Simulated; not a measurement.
The same substitution along the group F, Cl, Br.

Gas-phase electronic energies from the program, PBE0-D4/def2-TZVP geometries. CCSD(T)/CBS is the MP2 limit (def2-TZVPP, def2-QZVPP) plus CCSD(T) − MP2 in def2-TZVPP, frozen cores. This one scheme is used for every species. DFT in def2-TZVPP. For Br outer-core shells are correlated without core-valence functions, which leaves a few kJ/mol of doubt a bond. Scalar relativity is left out up to krypton. Each species was taken in one conformer, which may not be the lowest.

```tsv
reaction	PBE0-D4 (kJ/mol)	B2PLYP (kJ/mol)	CCSD(T)/CBS(def2) (kJ/mol)
`CNBF` + `B1N[SiH2]1` → `CN1B[SiH2]1` + `NBF`	-15	-15	-14
`CNBCl` + `B1N[SiH2]1` → `CN1B[SiH2]1` + `NBCl`	-13	-12	-11
`CNBBr` + `B1N[SiH2]1` → `CN1B[SiH2]1` + `NBBr`	-12	-11	-10
```

Largest T1 diagnostic: 0.014, for `B1N[SiH2]1`.

Wall-clock times of runs on species here: CCSD(T)/def2-QZVPP single point (2 runs), 10 s to 2.8 min each. They ran on 2 threads of AMD EPYC 7R13 (where recorded), plus one NVIDIA H100 GPU for one of the runs. Some shared hosts and GPUs; development build.
